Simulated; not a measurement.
Reactions of CH5BOSe (`CB(O)[SeH]`).

Program: an electronic-structure code. Geometries: PBE0-D4/def2-TZVP. ΔE: electronic, gas phase. CBS: MP2 limit from def2 TZ/QZ plus the TZ coupled-cluster correction, frozen cores. This one scheme is used for every species. def2 core potentials past Kr. For Nb, Se, Sn outer-core shells are correlated without core-valence functions, which leaves a few kJ/mol of doubt a bond. Scalar relativity is left out up to krypton. One conformer a species, not always the lowest.

Problem. Order these by ΔE at CCSD(T)/CBS, lowest first. (Best estimate.)
A. `CB(O)[SeH]` + `C[CH2][SnH3]` → `[SeH][SnH3]` + `CCB(C)O`
B. `CB(O)[SeH]` + H₂O → `CB(O)O` + H₂Se
C. `CB(O)[SeH]` + `C#CF` → `FC#C[SeH]` + `CBO`
D. `CB(O)[SeH]` + CH₃OH → `OC[SeH]` + `CBO`
E. `CB(O)[SeH]` + `BC[SiH](C)F` → `BCB(C)O` + `C[SiH](F)[SeH]`
F. `CB(O)[SeH]` + `[NH]=[Nb]([NH2])([F])[Cl]` → `NB(O)[SeH]` + `[CH3][Nb](=[NH])([F])[Cl]`
G. `CB(O)[SeH]` + `N=C[SiH3]` → `N=C([SiH3])[SeH]` + `CBO`

Solution. B (-12.8 kcal/mol), A (-9.1 kcal/mol), E (-0.2 kcal/mol), F (+5.3 kcal/mol), G (+18.8 kcal/mol), D (+24.1 kcal/mol), C (+27.0 kcal/mol).

Largest T1 diagnostic: 0.020, for `[NH]=[Nb]([NH2])([F])[Cl]`.

Wall-clock times of runs on species here (3 to 14 atoms): PBE0-D4/def2-TZVP relaxation (20 runs), 0.8 s to 1.8 min each; PBE0-D4/def2-TZVP vibrational analysis (18 runs), 0.8 s to 3.8 min each. They ran on 2 to 4 threads of various AMD EPYC, Arm Neoverse and Intel Xeon processors (where recorded). Some hosts were shared, so the times are rough. The program was a development build.
